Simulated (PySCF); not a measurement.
**A series of derivatives of 2,3-dihydrothiophene**

Parent skeleton `[CH:1]1=[CH:2][S:3][CH2:4][CH2:5]1`; one hydrogen on atom 2 is replaced by X. Hydrogens on one atom are averaged.

Method: GIAO PBE0/pcSseg-1 shieldings, geometry: GFN2-xTB, in PySCF 2.14 (isolated molecule, a single conformation, equivalent nuclei averaged, relativity neglected).

Scale: 13C (186.93 ppm), 1H (31.72 ppm) against TMS; CS2 for 33S (503.73 ppm) (reference shieldings calculated alike).

Parent (X = H): C1 123.8, C2 135.5, S3 69.0, C4 34.5, C5 38.4, H(C1) 5.35, H(C4) 3.27, H(C5) 3.00 ppm. Effects are Δδ = δ(X) − δ(H), positive for deshielding.

**Question.** Give Δδ (ppm) for X = F, CHO, Cl.

**Answer.** 
```csv
X,SMILES,C1,C2,S3,C4,C5,H(C1),H(C4),H(C5)
F,FC1=CCCS1,-24.3,+37.4,-30.2,+1.9,-6.4,-0.51,+0.15,-0.14
CHO,O=CC1=CCCS1,+12.7,+14.7,-5.7,+1.3,+1.3,+1.24,+0.17,+0.20
Cl,ClC1=CCCS1,-0.4,+11.3,+29.8,+3.5,-1.1,-0.02,+0.15,-0.01
```

**Question.** Which position responds most, and to which substituents?

**Answer.** S3: from -30.2 ppm with F to +29.8 ppm with Cl.

Time and hardware: 4 timed runs behind this (PBE0/pcSseg-1 NMR shielding; inputs of 11 to 13 atoms) needed 7.7 to 21 s of wall time each, on one thread of Arm Neoverse V1 or Arm Neoverse V2 (where recorded). Some hosts were shared with other jobs.
